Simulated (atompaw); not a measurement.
## Cutoff test, niobium (Nb), PAW (atompaw)

```
Element                 : Nb
Generator               : atompaw 4.2.0.5
Type                    : PAW
Functional              : PBEsol
Relativity              : scalar-relativistic
Frozen core             : [Ar] 3d10
Valence charge          : 13
Reference configuration : 4s2 4p6 4d4 5s1 5p0
Partial waves           : 4s (bound): rc 2.05 bohr; 5s (bound): rc 2.45 bohr; 4p (bound): rc 1.75 bohr; 5p (bound, empty): rc 2.70 bohr; 4d (bound): rc 2.80 bohr; 4d channel at 2.2 Ry: rc 2.80 bohr
Local potential         : troulliermartins scheme with l = 3 at -0.5 Ry, radius 2.20 bohr
Core correction         : smooth core density matched at 1.50 bohr
Augmentation charge     : sinc compensation charge, radius 2.80 bohr; PAW radius 2.80 bohr; waves and projectors: custom polynom2 7 10 vanderbiltortho
```

The pseudo-atom Hamiltonian at the reference potential is diagonalised in spherical Bessel functions j_l(qr) that vanish at 20 bohr, with q² up to the cutoff. All-electron valence levels (Ry): 4s -4.2887, 5s -0.2950, 4p -2.5351, 5p -0.0798, 4d -0.2246.

How do the lowest levels (Ry) of each channel move with the cutoff, and are there ghosts?

| cutoff (Ry) | s #1 | s #2 | s #3 | p #1 | p #2 | d #1 | d #2 | f #1 | Σ f·Δε (mRy) |
| --- | --- | --- | --- | --- | --- | --- | --- | --- | --- |
| 8 | -4.2384 | -0.2927 | 0.0070 | -1.4526 | -0.0786 | -0.1902 | 0.0551 | 0.1032 | 6735.8 |
| 12 | -4.2873 | -0.2946 | 0.0068 | -2.4130 | -0.0796 | -0.2175 | 0.0541 | 0.1032 | 764.9 |
| 18 | -4.2887 | -0.2948 | 0.0068 | -2.5306 | -0.0796 | -0.2215 | 0.0540 | 0.1032 | 40.3 |
| 25 | -4.2887 | -0.2949 | 0.0068 | -2.5350 | -0.0797 | -0.2235 | 0.0540 | 0.1032 | 5.5 |
| 35 | -4.2887 | -0.2950 | 0.0068 | -2.5350 | -0.0797 | -0.2240 | 0.0540 | 0.1032 | 2.9 |
| 45 | -4.2887 | -0.2950 | 0.0068 | -2.5351 | -0.0797 | -0.2244 | 0.0540 | 0.1032 | 1.5 |
| 55 | -4.2887 | -0.2950 | 0.0068 | -2.5351 | -0.0797 | -0.2245 | 0.0539 | 0.1032 | 0.8 |
| 70 | -4.2887 | -0.2950 | 0.0068 | -2.5351 | -0.0797 | -0.2245 | 0.0539 | 0.1032 | 0.6 |
| 400 | -4.2887 | -0.2950 | 0.0068 | -2.5351 | -0.0797 | -0.2246 | 0.0539 | 0.1032 | 0.0 |

Result: no extra level below or beside the all-electron valence levels (s, p, d, f tested); 10 mRy is reached at 25 Ry and 1 mRy at 55 Ry.

Run time: the atompaw run behind this took 13 s of wall time on one thread (processor not recorded).
